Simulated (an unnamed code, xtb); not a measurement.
**Ranking isomers of C2H4BNa**

3 gas-phase structures of C2H4BNa, found in a search over its isomers (lower ones may exist). Each was relaxed with GFN2-xTB:

A. a singlet given by its coordinates
B. `B/C=[CH]/[Na]`, a singlet
C. a singlet given by its coordinates

A (Å):

```
atom    x (Å)    y (Å)    z (Å)
   C  -1.2548   3.0242   0.0523
   C   0.3995   0.9016  -0.9136
   B  -0.4170   1.9919  -0.4020
  Na   1.6977   2.0500   0.7326
   H  -0.9969   3.7750   0.7978
   H  -2.2617   3.1666  -0.3188
   H   0.2389  -0.1280  -0.6020
   H   0.8698   0.9504  -1.8924
```

Close contacts (Å): C1–B3 1.40, C2–B3 1.46, C2–Na4 2.39, B3–Na4 2.40, C1–H5 1.09, C1–H6 1.08, C2–H7 1.09, C2–H8 1.09.

C (Å):

```xyz
8

C    -1.4316    0.8819    0.8213
C    -0.8133    0.2072    0.0382
B    -0.0143   -0.6773   -0.9931
Na    0.8670    1.3847   -1.2423
H    -0.1503   -1.8325   -0.7894
H    -0.3736   -0.3776   -2.1384
H     1.2544   -0.3776   -0.8527
H    -2.0271    1.3848    1.5364
```

Close contacts (Å): C1–C2 1.20, C2–B3 1.58, C2–Na4 2.42, B3–Na4 2.26, C1–H8 1.06, B3–H5 1.18, B3–H6 1.24, B3–H7 1.31, Na4–H6 2.33, Na4–H7 1.85.

Task: Estimate their order in r2SCAN-D4/def2-SVP energy at these geometries, lowest first.

Result: Calculated order at r2SCAN-D4/def2-SVP: A (0.0), C (6.9), B (103.4) kJ/mol.

Energies above the lowest of each column, in kJ/mol:

| structure | GFN2-xTB | HF/STO-3G | r2SCAN-D4/def2-SVP |
| --- | --- | --- | --- |
| A | 94.7 | 115.2 | 0.0 |
| C | 0.0 | 0.0 | 6.9 |
| B | 91.3 | 126.7 | 103.4 |

r2SCAN-D4/def2-SVP puts A lowest; GFN2-xTB picks C, HF/STO-3G picks C. Some further structures that were screened fall inside this span and aren't listed. Flexible structures stand in one conformer each, not always the lowest. No reliable frequencies are at hand for these structures.

Programs: unnamed code, xtb 6.7.1.

Wall time of the runs with 8 atoms in the input: unnamed code (12 runs), 0.14 to 94 s each. They ran on one thread of Arm Neoverse V1. The hosts were shared, and the unnamed code was a development build.
